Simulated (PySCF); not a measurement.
C2H3S (SMILES [CH]1CS1), doublet, geometry from GFN2-xTB; PBE0/6-31G*, TDA run with PySCF.

A correct input:

Here is a job for PySCF.
```python
from pyscf import gto, scf, dft, tdscf

mol = gto.Mole()
mol.atom = '''
    C     0.052941   -0.723578   -0.775682
    S    -0.048996   -0.074574    0.808611
    C    -0.035316    0.729533   -0.834819
    H     0.835951   -1.371669   -1.116288
    H     0.827210    1.351631   -1.060041
    H    -0.984976    1.177494   -1.098431
'''
mol.basis = '6-31g*'
mol.charge = 0
mol.spin = 1
mol.verbose = 3
mol.build()

mf = dft.UKS(mol)
mf.xc = 'pbe0'
mf.kernel()
td = mf.TDA()
td.nstates = 5
td.kernel()
td.analyze()
```

It converges to -475.85932 Eh.

Edit:
```diff
 td.nstates = 5
+td.analyze()
 td.kernel()
-td.analyze()
```

Question: What happens when this is run?

Answer: td.analyze() was called ahead of td.kernel(). The run stops with an error: `TypeError: unsupported operand type(s) for *: 'NoneType' and 'float'`.

Edit:
```diff
 '''
-mol.basis = '6-31g*'
+mol.basis = 'sto-3g'
 mol.charge = 0
```

Question: What does the program do after this edit?

Answer: A minimal basis was used for excited states. The run ends without an error and gives excitation energies of 4.60, 5.15, 6.35, 6.66, 6.88 eV, where the correct input gives 3.87, 4.11, 5.35, 5.50, 5.69 eV.

Edit:
```diff
 mf.kernel()
-td = mf.TDA()
+td = mf.TDDFT_TDA()
 td.nstates = 5
```

Question: Predict the outcome of the edited job.

Answer: The class name is misspelt. The run stops with an error: `AttributeError: 'UKS' object has no attribute 'TDDFT_TDA'`.
